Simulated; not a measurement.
Input:

Input:
```yaml
crystal:
  periodic: [false, false, false]
  atoms:
    - {symbol: C, position_ang: [-1.98934015, 0.02581278, 0.22437496]}
    - {symbol: C, position_ang: [-0.78324997, 0.42045104, -0.53685828]}
    - {symbol: C, position_ang: [0.51000386, -0.08312803, 0.05906458]}
    - {symbol: O, position_ang: [0.62534061, -0.74636294, 1.05441797]}
    - {symbol: O, position_ang: [1.57293551, 0.31084764, -0.68218178]}
    - {symbol: H, position_ang: [-1.89823571, -0.56949993, 1.11944023]}
    - {symbol: H, position_ang: [-2.96565995, 0.33516932, -0.11760314]}
    - {symbol: H, position_ang: [-0.81917032, 0.06992487, -1.57791148]}
    - {symbol: H, position_ang: [-0.69374103, 1.51175390, -0.63171011]}
    - {symbol: H, position_ang: [2.36611558, -0.04204055, -0.24959265]}
basis:
  gaussian:
    orbitals: cc-pVDZ
magnetization: {spin_polarized: true, initial_magnetization: 1}
correlation: {method: ccsd_t, electrons: outside_noble_gas}
```

Q: What final total energy does it print?

A: -267.04843 Eh (CCSD(T)/cc-pVDZ). The basis has 95 functions.

It need not be the lowest isomer of its formula.
